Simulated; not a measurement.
The input (input.yaml):

```yaml
crystal:
  periodic: [false, false, false]
  atoms:
    - { symbol: B, position_ang: [0.0, 0.0, 0.0] }
    - { symbol: H, position_ang: [0.0, 0.0, 1.54] }
    - { symbol: F, position_ang: [1.1431, 0.0, -0.66] }
    - { symbol: O, position_ang: [-1.2211, 0.0, -0.705] }
    - { symbol: H, position_ang: [-1.7308, -0.8467, -0.4965] }
    - { symbol: P, position_ang: [0.0991, 2.0949, 0.6969] }
    - { symbol: H, position_ang: [0.6595, 2.1347, 2.001] }
    - { symbol: H, position_ang: [0.9104, 2.8515, -0.1895] }
    - { symbol: H, position_ang: [0.0413, 0.873, 1.6712] }
basis:
  gaussian: { orbitals: "6-31G*" }
hamiltonian:
  xc: pbe
  dispersion: d4
relax:
  f_tol: 0.15
  max_steps: 25
  restrain:
    - { distance: [0, 5], at: 3.11, k: 30.0 }
    - { distance: [8, 1], at: 1.86, k: 30.0 }
    - { distance: [0, 1], at: 1.19, k: 30.0 }
    - { distance: [8, 5], at: 1.42, k: 30.0 }
output:
  orbitals: {}
```

Run as:

```bash
$ dft run input.yaml --threads 1 --pin off --max-ram 2048MiB --backend cpu --events-out ev --progress --plain --runs-dir out
```

Hardware: 1 thread of Arm Neoverse V1 (shared host).

**Question.** Roughly how long does this run take, and how much memory?

**Answer.** 25 s, with a peak of 0.16 GiB, for 9 ionic steps.
